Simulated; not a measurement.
One change: `FB1B[SiH2]1` becomes `CB1B[SiH2]1`.

PBE0-D4/def2-TZVP geometries, multiplicity 1.

| property | `FB1B[SiH2]1` |
| --- | --- |
| HOMO–LUMO gap (PBE0/def2-TZVPP) / eV | 4.53 |
| LUMO energy (PBE0/def2-TZVPP) / eV | -1.92 |
| HOMO–LUMO gap (B3LYP/def2-TZVPP) / eV | 4.15 |
| LUMO energy (B3LYP/def2-TZVPP) / eV | -2.08 |
| size of the dipole moment (PBE/def2-TZVPP) / D | 1.00 |
| HOMO energy (B3LYP/def2-TZVPP) / eV | -6.23 |

(1) What does the change do to each property? (An estimate is asked.)

Results:

(1) The calculation gave: 
```
                                      property  `CB1B[SiH2]1`  shift
          HOMO–LUMO gap (PBE0/def2-TZVPP) / eV           4.55   0.02
            LUMO energy (PBE0/def2-TZVPP) / eV          -1.76   0.16
         HOMO–LUMO gap (B3LYP/def2-TZVPP) / eV           4.18   0.03
           LUMO energy (B3LYP/def2-TZVPP) / eV          -1.91   0.17
size of the dipole moment (PBE/def2-TZVPP) / D           2.00   1.00
           HOMO energy (B3LYP/def2-TZVPP) / eV          -6.09   0.14
```

The zero-point energy changes by 87.0 kJ/mol with +9 modes. Dipoles are sizes alone; their direction can turn.

B3LYP here is the variant with VWN-RPA as its local correlation; programs differ in this.

Positive LUMOs are unbound, so they and the gaps depend on the basis.

Wall-clock times of runs on species here (7 to 10 atoms): PBE0-D4/def2-TZVPP single point (2 runs), 2.8 s each; PBE0-D4/def2-TZVP relaxation (2 runs), 18 to 24 s each; PBE0-D4/def2-TZVP vibrational analysis (2 runs), 68 s to 2 min each. They ran on 2 threads of Arm Neoverse V1 or Arm Neoverse V2. The hosts were shared, and the program was a development build.
